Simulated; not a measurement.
Coupled-cluster diagnostics for ReC6⁻.

Geometry of the singlet (B3LYP-D4/def2-SVPD):

Cartesian coordinates in Å:
```
Re -1.642 3.510 1.923
C -0.957 2.044 1.120
C 1.016 -2.172 -1.191
C 0.031 -0.068 -0.036
C 0.514 -1.097 -0.601
C 1.501 -3.206 -1.758
C -0.463 0.990 0.543
```

In the def2 sets Re takes a core potential; there is no spin–orbit coupling. Correlated methods freeze 6 core orbitals; core or outer-core shells of Re are correlated, in sets that lack core-valence functions. Another isomer (singlet) lies 1.84 eV lower at PBE0-D4/def2-TZVPD; other spin states weren't run for this one.

Estimate the CCSD(T) correlation energy, the shares of MP2 and (T), T1 and the reference's ⟨S²⟩ for: charge -1, singlet, own geometry in def2-SVPD; and the rough time on 4 threads of Arm Neoverse N1 on a shared host.


```
                           state      basis  correlation (eV)  MP2 share (%)  (T) share (%)     T1  ⟨S²⟩ (pure)  wall time                  remarks
charge -1, singlet, own geometry  def2-SVPD           -31.908           94.3            6.8  0.038  0.00 (0.00)      6 min  restricted SCF unstable
```
Customary marks for T1 are 0.02 (closed shells), 0.045 (open shells) and about 0.05 (3d metals). T1 exceeds 0.02 in 1 of 1 rows and 0.045 in 0; the higher it lies, the less the single-reference result can be trusted.
